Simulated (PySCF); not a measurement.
Energy of At²⁺ (astatine, charge +2) between two integer charges

The 6p alpha orbital of [Xe] 4f14 5d10 6s2 6p3 is emptied in steps (occupation f), with all orbitals relaxed, ending at [Xe] 4f14 5d10 6s2 6p2. Computed with PySCF 2.14 in aug-cc-pVTZ-PP with ECP60MDF (6s5p4d2f, 55 functions), with scalar relativity through the core potential. The exact energy is a straight line in f; departures are measured from the line between the end points of the same method.

```
   f  UHF (eV)  LDA (eV)  PBE (eV)  PBE0 (eV)  r2SCAN (eV)  LC-wPBE (eV)  BHandHLYP (eV)  wB97X (eV)  HSE06 (eV)  CAM-B3LYP (eV)
   1     0.000     0.000     0.000      0.000        0.000         0.000           0.000       0.000       0.000           0.000
0.75     0.076    -0.880    -0.855     -0.622       -0.800        -0.107          -0.410      -0.168      -0.702          -0.389
 0.5     0.100    -1.175    -1.139     -0.827       -1.053        -0.138          -0.547      -0.226      -0.936          -0.519
0.25     0.074    -0.882    -0.853     -0.618       -0.780        -0.100          -0.410      -0.170      -0.701          -0.389
   0     0.000     0.000     0.000      0.000        0.000         0.000           0.000       0.000       0.000           0.000
```

Question: For BHandHLYP, how does the orbital energy at f = 1 compare with the removal energy?

Answer: −ε = 26.436 eV against a total-energy difference of 28.623 eV. By Janak's theorem ε = ∂E/∂f, so the gap between them reflects the curvature. Along the path −ε is 27.529 (f = 0.75), 28.623 (f = 0.5), 29.717 (f = 0.25) eV.

```
   method  E(f=0) − E(f=1) (eV)  −ε at f=1 (eV)  −ε at f=0.5 (eV)
      UHF                28.233          28.644            28.228
      LDA                28.852          24.169            28.848
      PBE                28.626          24.067            28.632
     PBE0                28.743          25.418            28.755
   r2SCAN                28.881          24.569            28.937
  LC-wPBE                28.786          28.205            28.803
BHandHLYP                28.623          26.436            28.623
    wB97X                28.370          27.482            28.363
    HSE06                28.703          24.959            28.706
CAM-B3LYP                28.706          26.633            28.706
```

Reference removal energy between the ground levels: 26.58 ± 0.05 eV (semi-empirical (NIST evaluation); NIST Atomic Spectra Database, ionization energies). The calculation has no spin-orbit coupling. UHF lacks correlation.

Time and hardware: 10 timed runs behind this needed 0.36 to 9 s of wall time each (median 4.5 s), on one thread of Arm Neoverse V2. The hosts were shared, so the times are rough.
